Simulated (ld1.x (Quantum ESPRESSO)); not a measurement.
Sb: RRKJ pseudisation with LDA (PZ), non-relativistic reference atom.

```json
{
 "Element": "antimony",
 "Generator": "ld1.x (Quantum ESPRESSO) 7.5",
 "Type": "norm-conserving RRKJ (Kleinman–Bylander form)",
 "Functional": "LDA (PZ)",
 "Relativity": "non-relativistic",
 "Frozen core": "[Kr] 4d10",
 "Valence charge": "5",
 "Reference configuration": "5s2 5p2 (charge +1)",
 "Partial waves": "5s (bound): rc 1.45 bohr; 5d channel at 0.1 Ry: rc 1.95 bohr; 5p (bound): rc 2.10 bohr",
 "Local potential": "the p channel",
 "Core correction": "a·sin(br)/r model core inside 0.85 bohr"
}
```

Is a potential produced?

No. ld1.x (Quantum ESPRESSO) 7.5 stopped with "compute_chi: n is too large": the Bessel-function wave could not be built (negative determinant in compute_phi), and the routine for χ then failed on it.

Run time: the run behind this lasted 1.1 s of wall time on one thread (processor not recorded).
